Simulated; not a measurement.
`OC1(O)CB1F` + H₂ → `OC1CB1F` + H₂O at 400 K and 1 bar (hydrogenolysis of a C–O bond).

Program: an electronic-structure code. Geometries: PBE0-D4/def2-TZVP. ΔE: electronic, gas phase. CCSD(T)/CBS is the MP2 limit (def2-TZVPP, def2-QZVPP) plus CCSD(T) − MP2 in def2-TZVPP, frozen cores. This one scheme is used for every species. One conformer a species, not always the lowest.

```
     species  CCSD(T)/CBS energy (Eh)  H − E (kJ/mol)  S (J/(mol·K))
`OC1(O)CB1F`               -353.42853           208.9          364.6
          H₂                 -1.17544            38.0          139.0
   `OC1CB1F`               -278.25632           192.7          338.7
         H₂O                -76.37941            69.8          198.6
```

H − E and S are ideal-gas, rigid-rotor, harmonic terms from PBE0-D4/def2-TZVP, for one conformer and one mirror image of each species. For small species the MP2-based limit differs from directly extrapolated CCSD(T) by up to some mEh (0.8 for H₂); such offsets cancel only in part. 1 Eh = 2625.50 kJ/mol, R = 8.31446 J/(mol·K).

**Question.** By hand: ΔE, ΔH, ΔS and ΔG.

**Answer.** ΔE = (-278.25632) + (-76.37941) − (-353.42853) − (-1.17544) = -0.03176 Eh = -83.4 kJ/mol. Δ(H − E) = 192.7 + 69.8 − 208.9 − 38.0 = 15.6, so ΔH = -67.8 kJ/mol. ΔS = 338.7 + 198.6 − 364.6 − 139.0 = 33.7 J/(mol·K). ΔG = -67.8 − 400 × (33.7)/1000 = -81.3 kJ/mol.

**Question.** By hand: the equilibrium constant, and the temperature at which ΔG would vanish if ΔH and ΔS stayed fixed.

**Answer.** log₁₀ K = −ΔG/(RT ln 10) = 10.6. ΔH and −TΔS have one sign here, so there is no such temperature.

ΔH outweighs TΔS. A doubt of 5 kJ/mol in ΔE shifts log₁₀ K by 0.7 here. Other conformers and mirror images would add mixing entropy, several J/(mol·K) or more a flexible species. These are equilibria of isolated gas molecules and say nothing of rates. Largest T1 diagnostic: 0.013 (customary marks: 0.02 for closed shells, 0.045 for open ones).

Wall times of runs on species here (2 to 10 atoms): CCSD(T)/def2-QZVPP single point (2 runs), 0.15 to 1.4 s each on 2 threads; PBE0-D4/def2-TZVP relaxation (4 runs), 0.15 to 40 s each on 2 to 4 threads; MP2/def2-QZVPP single point (2 runs), 21 to 27 s each on 2 to 4 threads; CCSD(T)/def2-TZVPP single point (4 runs), 0.1 s to 3.1 min each on 2 to 4 threads. The processor was Arm Neoverse V1 (where recorded). Some hosts were shared with other jobs. The program was a development build.
